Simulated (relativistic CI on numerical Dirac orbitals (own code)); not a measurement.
## Electric-dipole lines of Db96+

Method of calculation: Dirac-Coulomb-Breit CI, orbitals from a KLI potential per configuration, QED by a radiative potential, unscaled Slater integrals (own radial code, finite nucleus).

Configuration list (outside the closed core 1s2): 2s2 2p5, 2s 2p6, 2s2 2p4 3s, 2s2 2p4 3p, 2s2 2p4 3d, 2p6 3s, 2p6 3p, 2s 2p5 3s, 2p6 3d, 2s 2p5 3p, 2s2 2p4 4s, 2s 2p5 3d, 2s2 2p4 4p, 2s2 2p4 4d, 2s2 2p4 4f, 2s2 2p3 3s2. Levels of other configurations are missing.

```tsv
λ vac (Å)	Lower	Upper	A (s⁻¹)	gf	Branching (%)
0.4575	2s2 2p5 2P°_3/2 [1]	2s2 2p4 3d 2D_3/2 [89]	8.90e+15	1.12e+00	96.9
0.4577	2s2 2p5 2P°_3/2 [1]	2s2 2p4 3d 2F_5/2 [88]	6.41e+15	1.21e+00	99.2
0.4577	2s2 2p5 2P°_3/2 [1]	2s2 2p4 3d 2P_1/2 [87]	8.75e+15	5.49e-01	92.8
0.4582	2s2 2p5 2P°_3/2 [1]	2s2 2p4 3d 4F_5/2 [86]	2.54e+15	4.79e-01	98.0
0.4753	2s2 2p5 2P°_3/2 [1]	2s2 2p4 4d 2D_5/2 [61]	2.78e+15	5.65e-01	81.8
0.4893	2s2 2p5 2P°_3/2 [1]	2s 2p5 3p 2D_5/2 [44]	2.56e+15	5.52e-01	85.3
0.6245	2s2 2p5 2P°_3/2 [1]	2s2 2p4 3d 2D_5/2 [25]	3.91e+15	1.37e+00	99.9
0.6245	2s2 2p5 2P°_1/2 [2]	2s2 2p4 3d 2P_1/2 [99]	1.25e+16	1.46e+00	99.8
0.6245	2s2 2p5 2P°_1/2 [2]	2s2 2p4 3d 2D_3/2 [98]	6.91e+15	1.62e+00	92.6
0.6248	2s2 2p5 2P°_1/2 [2]	2s 2p5 3p 2P_3/2 [97]	5.45e+15	1.28e+00	86.6
0.6249	2s 2p6 2S_1/2 [3]	2s 2p5 3d 2P°_3/2 [119]	8.76e+15	2.05e+00	89.3
0.6266	2s2 2p5 2P°_3/2 [1]	2s2 2p4 3d 2P_3/2 [24]	8.60e+15	2.03e+00	100.0
0.6267	2s2 2p5 2P°_3/2 [1]	2s2 2p4 3d 2D_5/2 [23]	7.78e+15	2.75e+00	100.0
0.6283	2s 2p6 2S_1/2 [3]	2s 2p5 3d 2P°_1/2 [116]	1.23e+16	1.46e+00	95.5
0.6294	2s 2p6 2S_1/2 [3]	2s 2p5 3d 2D°_3/2 [115]	3.82e+15	9.08e-01	86.4
0.7459	2s2 2p5 2P°_3/2 [1]	2s2 2p4 3s 2P_3/2 [5]	1.50e+15	5.00e-01	100.0
1.3735	2s2 2p4 3p 2D°_5/2 [7]	2s2 2p4 4d 2F_7/2 [52]	3.86e+14	8.72e-01	74.1
1.4333	2s2 2p4 3p 4D°_7/2 [10]	2s 2p5 3p 2D_5/2 [102]	6.01e+14	1.11e+00	32.8
1.4467	2s2 2p5 2P°_3/2 [1]	2s 2p6 2S_1/2 [3]	8.65e+14	5.43e-01	100.0
1.4605	2s2 2p4 3s 4P_5/2 [4]	2s 2p5 3s 4P°_5/2 [40]	3.94e+14	7.56e-01	91.7
1.7700	2s2 2p4 3p 4D°_7/2 [10]	2s2 2p4 4d 4F_9/2 [58]	6.08e+14	2.86e+00	98.8
1.7702	2s2 2p4 3p 2D°_5/2 [11]	2s2 2p4 4d 2F_7/2 [59]	4.71e+14	1.77e+00	76.4
1.7738	2s2 2p4 3p 2P°_3/2 [14]	2s2 2p4 4d 2D_5/2 [68]	5.41e+14	1.53e+00	32.4
1.8135	2s2 2p4 3d 2G_7/2 [85]	2s2 2p4 4f 2H°_9/2 [163]	1.23e+15	6.08e+00	92.8
1.8174	2s2 2p4 3d 2F_7/2 [15]	2s2 2p4 4f 2G°_9/2 [63]	1.23e+15	6.09e+00	92.8
1.8178	2s2 2p4 3d 4D_5/2 [16]	2s2 2p4 4f 2F°_5/2 [65]	5.08e+14	1.51e+00	38.7
1.8180	2s2 2p4 3d 2D_3/2 [19]	2s2 2p4 4f 2F°_5/2 [74]	1.18e+15	3.49e+00	88.6
1.8181	2s2 2p4 3d 4D_3/2 [17]	2s2 2p4 4f 2F°_5/2 [65]	6.81e+14	2.03e+00	52.0
1.8182	2s2 2p4 3d 4D_5/2 [16]	2s2 2p4 4f 2G°_7/2 [64]	9.35e+14	3.71e+00	70.5
1.9129	2s2 2p4 3d 4D_7/2 [90]	2s2 2p4 4f 4F°_9/2 [168]	1.11e+15	6.11e+00	89.1
1.9143	2s2 2p4 3d 2G_9/2 [91]	2s2 2p4 4f 2H°_11/2 [171]	1.24e+15	8.15e+00	99.3
1.9168	2s2 2p4 3d 4F_9/2 [20]	2s2 2p4 4f 4G°_11/2 [69]	1.24e+15	8.17e+00	99.4
1.9169	2s2 2p4 3d 2F_7/2 [21]	2s2 2p4 4f 2G°_9/2 [70]	1.08e+15	5.92e+00	87.0
1.9223	2s2 2p4 3d 2D_5/2 [25]	2s2 2p4 4f 2F°_7/2 [75]	1.21e+15	5.37e+00	96.5
1.9228	2s2 2p4 3d 2P_1/2 [22]	2s2 2p4 4f 2D°_3/2 [72]	8.11e+14	1.80e+00	64.3
1.9335	2s2 2p4 3d 2P_3/2 [24]	2s2 2p4 4f 2D°_5/2 [73]	8.10e+14	2.72e+00	63.1
1.9335	2s2 2p4 3d 2D_5/2 [23]	2s2 2p4 4f 2F°_7/2 [71]	9.23e+14	4.14e+00	72.1
2.1658	2s2 2p4 3p 4D°_7/2 [10]	2s2 2p4 4s 4P_5/2 [34]	2.49e+14	1.05e+00	43.3
4.9155	2s2 2p4 3s 2P_3/2 [5]	2s2 2p4 3p 2P°_3/2 [13]	5.11e+13	7.41e-01	59.1
5.0142	2s2 2p4 3s 2S_1/2 [6]	2s2 2p4 3p 2P°_3/2 [14]	5.97e+13	9.01e-01	84.5
5.0458	2s2 2p4 3s 4P_5/2 [4]	2s2 2p4 3p 2D°_5/2 [11]	3.53e+13	8.08e-01	49.9
5.0487	2s2 2p4 3s 4P_5/2 [4]	2s2 2p4 3p 4D°_7/2 [10]	6.66e+13	2.04e+00	93.8
5.0539	2s2 2p4 3s 2D_5/2 [27]	2s2 2p4 3p 2F°_7/2 [79]	6.62e+13	2.03e+00	83.5
5.0864	2s2 2p4 3p 2D°_5/2 [7]	2s2 2p4 3d 2F_7/2 [15]	4.73e+13	1.47e+00	100.0
12.340	2s2 2p4 4s 4P_5/2 [34]	2s2 2p4 4p 4D°_7/2 [48]	1.58e+13	2.88e+00	9.1
```

Terms are leading LS components. Brackets give the number of a level in order of energy, since labels repeat. The list gives strong lines, with weight on those to low levels, without lines whose two gauges differ by over a factor of 2.5, among the lowest 176 of 205 levels, so that lines to higher ones, which can be the strongest, are missing. Levels whose partners in the same complex of configurations lie outside the list can be far off, and so can their lines. Rates are taken at the computed energies, electric ones in the length gauge.

At this charge energies of transitions that change n are usually good to better than 1 %, and those within a shell (Δn = 0) to a few per cent.

LS names give the leading component of a level, which can be under half, so a name can repeat, a term be missing and a line seem to break the LS rules.

Run time: the run behind this needed 0.71 s on one thread (processor not recorded).
